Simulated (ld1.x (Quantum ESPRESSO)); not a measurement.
# Pseudopotential generation for erbium (Er): TM, PBE, fully relativistic.

The input file (ld1.x (Quantum ESPRESSO) 7.5):

```
&input
   title='Er', zed=68., rel=2, dft='PBE', iswitch=3,
   config='[Xe] 4f11 5d0 6s0 6p0', rel_dist='average',
   nld=7, rlderiv=3.35, eminld=-8.0, emaxld=5.0, deld=0.04
 /
 &inputp
   pseudotype=2, tm=.true., lloc=2,
   nlcc=.false.,
   file_pseudopw='Er.UPF', file_wfcaegen='ae.wfc', file_wfcncgen='nc.wfc', file_beta='beta', file_chi='chi'
 /
4
5S  1  0   2.00   0.00  2.00  2.00  0.0
5P  2  1   6.00   0.00  2.50  2.50  0.0
4F  4  3  11.00   0.00  0.85  0.85  0.0
5D  3  2   0.00   0.00  3.10  3.10  0.0
 &test
   configts(1)='4f11 5s2 5p6 5d0 6s0 6p0'
 /
```

Command:

```bash
ld1.x < Er.in > Er.out
```

Output (shortened: banner, matrices, multipoles, cross overlaps and the repeated all-electron block are left out):

```
[... start of the log left out ...]
     Wfc 4F LC norm =  0.99932603 SC norm =  0.00067397 missing  0.00000000

     Wfc 4F LC norm =  0.99934108 SC norm =  0.00065890 missing  0.00000002

      Wfc   5S  rcut= 2.025  Using Troullier-Martins method

      Wfc   5P  rcut= 2.473  Using Troullier-Martins method

      Wfc   5P  rcut= 2.473  Using Troullier-Martins method

      Wfc   4F  rcut= 0.844  Using Troullier-Martins method

      Wfc   4F  rcut= 0.844  Using Troullier-Martins method

     ------------------- End of pseudopotential generation -------------------

     Computing logarithmic derivative in   3.35940

       Warning: n=4, l=3 expected 0 nodes, found 1
       Setting wfc to zero for this iteration
       (This warning will only be printed once per wavefunction)

       Warning: n=1, l=0 expected 0 nodes, found 1
       Setting wfc to zero for this iteration
       (This warning will only be printed once per wavefunction)

       Warning: n=2, l=1 expected 0 nodes, found 1
       Setting wfc to zero for this iteration
       (This warning will only be printed once per wavefunction)

 %%%%%%%%%%%%%%%%%%%%%%%%%%%%%%%%%%%%%%%%%%%%%%%%%%%%%%%%%%%%%%%%%%%%%%%%%%%%%%
     Error in routine run_pseudo (1):
     Errors in PS-KS equation
 %%%%%%%%%%%%%%%%%%%%%%%%%%%%%%%%%%%%%%%%%%%%%%%%%%%%%%%%%%%%%%%%%%%%%%%%%%%%%%

     stopping ...
```

The run stopped because the pseudo-atom solver did not find the valence states with the expected number of nodes, which is the usual sign of a ghost state.

The run took about 1.5 s on one core of a shared server CPU.
